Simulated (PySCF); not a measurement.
A calculated (PBE0, PySCF 2.14, cc-pVDZ-X2C, the spin-free X2C one-electron Hamiltonian (Gaussian nucleus)) atom or ion has these occupied shells.

| shell | electrons | orbital energy (eV) | rms radius, mean of both spins (bohr) |
| --- | --- | --- | --- |
| 1s α | 1 | -124980.5 | 0.0145 |
| 1s β | 1 | -124980.5 | 0.0145 |
| 2s α | 1 | -23699.5 | 0.0589 |
| 2s β | 1 | -23699.4 | 0.0589 |
| 2p α | 3 | -19662.8 | 0.0560 |
| 2p β | 3 | -19662.7 | 0.0560 |
| 3s α | 1 | -6072.7 | 0.150 |
| 3s β | 1 | -6071.8 | 0.150 |
| 3p α | 3 | -4951.3 | 0.156 |
| 3p β | 3 | -4950.4 | 0.156 |
| 3d α | 5 | -3943.4 | 0.144 |
| 3d β | 5 | -3942.6 | 0.144 |
| 4s α | 1 | -1590.9 | 0.323 |
| 4s β | 1 | -1590.4 | 0.323 |
| 4p α | 3 | -1220.9 | 0.348 |
| 4p β | 3 | -1220.4 | 0.348 |
| 4d α | 5 | -840.25 | 0.365 |
| 4d β | 5 | -839.69 | 0.365 |
| 4f α | 7 | -454.14 | 0.361 |
| 4f β | 7 | -453.09 | 0.361 |
| 5s α | 1 | -365.45 | 0.665 |
| 5s β | 1 | -362.46 | 0.665 |
| 5p α | 3 | -248.28 | 0.747 |
| 5p β | 3 | -244.30 | 0.747 |
| 5d α | 5 | -122.12 | 0.881 |
| 5d β | 5 | -116.60 | 0.881 |
| 6s α | 1 | -59.719 | 1.48 |
| 6s β | 1 | -55.284 | 1.48 |
| 6p α | 3 | -31.207 | 1.86 |
| 6p β | 3 | -27.607 | 1.86 |
| 5f α | 7 | -10.541 | 1.48 |
| 6d α | 1 | -7.561 | 3.36 |

(1) Name the element and its charge.

Results:

(1) Am⁺ (americium, charge +1), in [Rn] 5f7 6d1, high-spin 9D determinant (an excited configuration).
